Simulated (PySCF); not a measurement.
Fill in the blanks.

C3H5NO2Si.
Geometry (GFN2-xTB, Å), atoms numbered from 1 in this order:
```xyz
12
C3H5NO2Si angstrom
Si     2.3787   -0.1198    0.1319
O      0.9540    0.6762   -0.1096
C     -0.2512    0.1539   -0.0474
C     -1.4791    0.8490   -0.2594
C     -2.4129   -0.1215   -0.0848
O     -1.8227   -1.2838    0.2035
N     -0.4773   -1.1069    0.2252
H      2.5287   -1.1780   -0.8609
H      2.4192   -0.6561    1.4877
H      3.2560    1.0233   -0.0837
H     -1.6083    1.8827   -0.4960
H     -3.4839   -0.1196   -0.1326
```

```json
{"property": "point group of the GFN2-xTB geometry", "level": "GFN2-xTB", "value": "Cs"}
{"property": "rotational constants A, B, C of the GFN2-xTB geometry", "level": "GFN2-xTB", "value": "?"}
{"property": "dipole moment", "level": "PBE0/def2-SVPD", "value": "?"}
{"property": "HOMO energy", "level": "PBE0/def2-SVPD", "value": "?"}
{"property": "LUMO energy", "level": "PBE0/def2-SVPD", "value": "-0.42 eV"}
{"property": "lowest singlet excitation", "level": "TDDFT PBE0/def2-SVPD", "value": "6.44 eV (193 nm, f = 0.034)"}
{"property": "strongest line among the 6 lowest singlet transitions", "level": "TDDFT PBE0/def2-SVPD", "value": "S4 at 6.88 eV (180 nm, f = 0.156)"}
{"property": "lowest triplet excitation (Tamm–Dancoff)", "level": "TDA PBE0/def2-SVPD", "value": "?"}
{"property": "static isotropic polarisability", "level": "PBE0/def2-SVPD", "value": "71.0 au"}
{"property": "electronic spatial extent ⟨r²⟩ about the centre of nuclear charge", "level": "PBE0/def2-SVPD", "value": "963 bohr²"}
{"property": "13C chemical shifts (computed TMS as zero) by class", "level": "GIAO PBE0/pcSseg-1", "value": "?"}
{"property": "1H chemical shifts (computed TMS as zero) by class", "level": "GIAO PBE0/pcSseg-1", "value": "?"}
{"property": "isotropic shieldings of nuclei other than C and H, by class", "level": "GIAO PBE0/pcSseg-1", "value": "-102 (N7), -22 (O6), 263 (O2), 384 (Si1) ppm"}
```

Electronic properties: PySCF, gas phase, density fitting. NMR classes are plain means over equivalent atoms (diastereotopic ones count apart unless rotation or inversion swaps them), as if these changed places fast; in this geometry the members of some classes differ.

Task: The lowest triplet excitation (Tamm–Dancoff)?

Result: 4.42 eV.

Task: Give the 1H chemical shifts (computed TMS as zero) by class.

Result: 8.33 (H12), 6.15 (H11), 5.12 (H8/H9/H10) ppm.

Task: Give the dipole moment.

Result: 1.87 D.

Task: The HOMO energy?

Result: -7.70 eV.

Task: The 13C chemical shifts (computed TMS as zero) by class?

Result: 175.6 (C3), 166.5 (C5), 104.4 (C4) ppm.

Task: The rotational constants A, B, C of the GFN2-xTB geometry?

Result: 7.541, 1.365, 1.171 GHz.

The vertical singlet–triplet gap S1 − T1 is 2.02 eV (TDDFT singlet less Tamm–Dancoff triplet; S1: HOMO→LUMO, weight 0.76; T1: HOMO→LUMO, weight 0.64). The polarisability is 10.51 Å³ as a volume (1 au = 0.148185 Å³), or 1.18 au for each of the 60 electrons. The largest Löwdin shares of the LUMO are 0.29 on C5, 0.17 on O6, 0.17 on N7 and 0.15 on C4.

For the TDDFT job (PBE0/def2-SVPD), the run took 24 s wall on one thread, Arm Neoverse V1 (aarch64) (shared host), and the process peaked at 0.76 GiB of memory.

One conformer stands for the species.
